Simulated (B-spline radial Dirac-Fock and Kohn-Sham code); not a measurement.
Magnetic form factor of the 5d shell of Fm²³⁺

System: fermium as Fm²³⁺, [Xe] 4f14 5d9.

Input file task.json (cfg lists n, l and occupation; rrms is the nuclear radius in fm):

```json
{"items": [{
  "Z": 100,
  "q": 23,
  "cfg": [[1, 0, 2], [2, 0, 2], [2, 1, 6], [3, 0, 2], [3, 1, 6], [3, 2, 10], [4, 0, 2], [4, 1, 6], [4, 2, 10], [4, 3, 14], [5, 0, 2], [5, 1, 6], [5, 2, 9]],
  "A": 257,
  "rrms": 5.8852,
  "do": ["scatter"],
  "s": [0.0, 0.05, 0.1, 0.15, 0.2, 0.25, 0.3, 0.35, 0.4, 0.45, 0.5, 0.6, 0.7, 0.8, 0.9, 1.0, 1.1, 1.2, 1.4, 1.6, 1.8, 2.0, 2.5, 3.0, 3.5, 4.0, 5.0, 6.0],
  "pz": [0, 0.1, 0.15, 0.21, 0.31, 0.46, 0.67, 0.98, 1.4, 2.1, 3.1, 4.5, 6.6, 9.6, 14.0, 21.0, 30.0, 44.0, 64.0, 94.0, 140.0],
  "hv_scatter": [1000, 2000, 17479.3, 20000, 30000, 100000, 200000, 1000000]
}]}
```

Launch: `python xray_run.py task.json out`

These are calculated numbers from an atomic code on a B-spline grid; the model is relativistic Hartree-Fock (Dirac-Fock) wave functions, averaged over the configuration. ⟨j_K⟩ is the integral of the 5d radial density with the spherical Bessel function j_K(4πsr), s = sin θ/λ.

```csv
s (Å⁻¹),⟨j0⟩,⟨j2⟩,⟨j4⟩
0,1.0000,0.0000,0.0000
0.05,0.9905,0.0038,0.0000
0.1,0.9624,0.0149,0.0001
0.15,0.9172,0.0326,0.0004
0.2,0.8568,0.0557,0.0012
0.25,0.7840,0.0827,0.0027
0.3,0.7020,0.1118,0.0053
0.35,0.6143,0.1412,0.0093
0.4,0.5241,0.1692,0.0148
0.45,0.4349,0.1942,0.0219
0.5,0.3494,0.2149,0.0306
0.6,0.1990,0.2401,0.0520
0.7,0.0854,0.2415,0.0763
0.8,0.0121,0.2213,0.0999
0.9,-0.0247,0.1857,0.1191
1,-0.0332,0.1422,0.1311
1.1,-0.0235,0.0981,0.1346
1.2,-0.0046,0.0588,0.1296
1.4,0.0339,0.0064,0.1010
1.6,0.0528,-0.0107,0.0620
```

Radial moments of the shell: ⟨r²⟩ = 0.5179, ⟨r⁴⟩ = 0.3766, ⟨r⁶⟩ = 0.3543 in powers of bohr.
